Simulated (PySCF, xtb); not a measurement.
Al(F)2(Me)(SH2) (CH₅AlF₂S), SMILES S.[F][Al]([CH3])[F] (of its parts, which are bonded in the computed structure), neutral, multiplicity 1.

Harmonic wavenumbers (cm⁻¹) from GFN2-xTB run with xtb at its own minimum, in rising order: 50, 58, 94, 113, 137, 179, 184, 246, 369, 392, 550, 619, 625, 763, 797, 1126, 1325, 1454, 1463, 2424, 2434, 2965, 2973, 2982.

Task: What does B3LYP-D3(BJ)/def2-SVP run with PySCF 2.14.0 give at its own minimum? (The exact figures need the calculation; the answer reports its results.)

Result: 91, 97, 99, 123, 182, 183, 243, 269, 413, 431, 592, 667, 681, 817, 900, 1188, 1225, 1432, 1433, 2666, 2685, 3020, 3106, 3112. Paired by order, the mean absolute difference is 68 cm⁻¹ and the zero-point energies are 34.8 and 36.7 kcal/mol.
